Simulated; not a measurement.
`C[SiH2]F` + `BN` → `BN[SiH2]C` + H–F at 400 K and 1 bar (ligand exchange at the Si–F bond).

Calculated with an electronic-structure code (gas phase, PBE0-D4/def2-TZVP geometries, no zero-point term in ΔE). CCSD(T)/CBS is the MP2 limit (def2-TZVPP, def2-QZVPP) plus CCSD(T) − MP2 in def2-TZVPP, frozen cores. This one scheme is used for every species. Each species was taken in one conformer, which may not be the lowest.

| species | CCSD(T)/CBS energy (Eh) | H − E (kJ/mol) | S (J/(mol·K)) |
| --- | --- | --- | --- |
| `C[SiH2]F` | -430.00374 | 171.0 | 310.0 |
| `BN` | -81.93499 | 142.5 | 243.5 |
| `BN[SiH2]C` | -411.50828 | 274.7 | 367.0 |
| H–F | -100.39570 | 36.5 | 182.2 |

H − E and S are ideal-gas, rigid-rotor, harmonic terms from PBE0-D4/def2-TZVP, for one conformer and one mirror image of each species. 1 Eh = 2625.50 kJ/mol, R = 8.31446 J/(mol·K).

Task: By hand: ΔE, ΔH, ΔS and ΔG.

Result: ΔE = (-411.50828) + (-100.39570) − (-430.00374) − (-81.93499) = 0.03475 Eh = 91.2 kJ/mol. Δ(H − E) = 274.7 + 36.5 − 171.0 − 142.5 = -2.3, so ΔH = 88.9 kJ/mol. ΔS = 367.0 + 182.2 − 310.0 − 243.5 = -4.3 J/(mol·K). ΔG = 88.9 − 400 × (-4.3)/1000 = 90.6 kJ/mol.

Task: By hand: the equilibrium constant, and the temperature at which ΔG would vanish if ΔH and ΔS stayed fixed.

Result: log₁₀ K = −ΔG/(RT ln 10) = -11.8. ΔH and −TΔS have one sign here, so there is no such temperature. One of them is within its doubt of zero, so this could turn.

The number of gas molecules stays the same, so ΔS is small and ΔH decides. A doubt of 5 kJ/mol in ΔE shifts log₁₀ K by 0.7 here. Other conformers and mirror images would add mixing entropy, several J/(mol·K) or more a flexible species. Modes under 60 cm⁻¹, often nearly free rotors, make the harmonic entropy too high. These are equilibria of isolated gas molecules and say nothing of rates. Largest T1 diagnostic: 0.012 (customary marks: 0.02 for closed shells, 0.045 for open ones).

Wall-clock times of runs on species here (2 to 12 atoms): PBE0-D4/def2-TZVPP single point (4 runs), 0.15 to 5 s each; PBE0-D4/def2-TZVP relaxation (4 runs), 0.76 to 37 s each; MP2/def2-QZVPP single point, 11 s; PBE0-D4/def2-TZVP vibrational analysis (4 runs), 1.2 s to 3.8 min each. They ran on 2 threads of AMD EPYC 7R13 (where recorded). Some hosts were shared, and the program was a development build.
